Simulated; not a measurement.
The numbers below are computed, except where a source is named.
Polarisability of the curium ion Cm3+, [Rn] 5f7, at imaginary frequency. Level of theory: scalar-relativistic Kohn-Sham, LDA (Slater exchange, Perdew-Wang correlation), spin-polarised, spherical densities, finite nucleus; open shells are filled with parallel spins first (spin-orbit coupling, left out, can overturn this in heavy ions); Fermi nuclear charge, rms radius 5.8153 fm (a radial shooting solver on a logarithmic mesh with Libxc functionals). Response by self-consistent Sternheimer equations with the Hartree and adiabatic LDA kernel, the relativistic mass of each level held fixed and spin-orbit coupling left out.

w (hartree),alpha1(iw) (bohr^3)
0.00266,8.450
0.0143,8.446
0.0360,8.426
0.0697,8.364
0.118,8.217
0.186,7.934
0.280,7.480
0.413,6.846
0.605,6.016
0.892,4.949
1.35,3.665
2.12,2.345
3.59,1.236
6.94,0.4823
17.5,0.1101

Static values: alpha1 = 8.450 bohr^3 (1.252 angstrom^3; uncoupled 18.07). C6 = 61.11, triple-dipole C9 = 345.8 atomic units. One-pole (London) frequency 4 C6 / (3 alpha1^2) = 1.141 hartree, against 1.191 for minus the highest occupied eigenvalue.

Timing: the run behind this needed 1.8 s of wall time on one thread (processor not recorded).
